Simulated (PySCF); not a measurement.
Excitations are Tamm–Dancoff values on a coarser integration grid. The basis has no diffuse functions, so Rydberg states are missing or too high.

Species: C₂H₄Si, SMILES `C1[SiH2]C=1` (charge 0, multiplicity 1).

### Question
What dipole moment, LUMO and T1 excitation (TDA) does ωB97X-D3(BJ)/def2-TZVP in PySCF 2.14.0 give?

### Answer

```
Quantity                Result
-------------------  ---------
dipole moment        0.078 e·Å
LUMO                   1.99 eV
T1 excitation (TDA)    4.96 eV
```
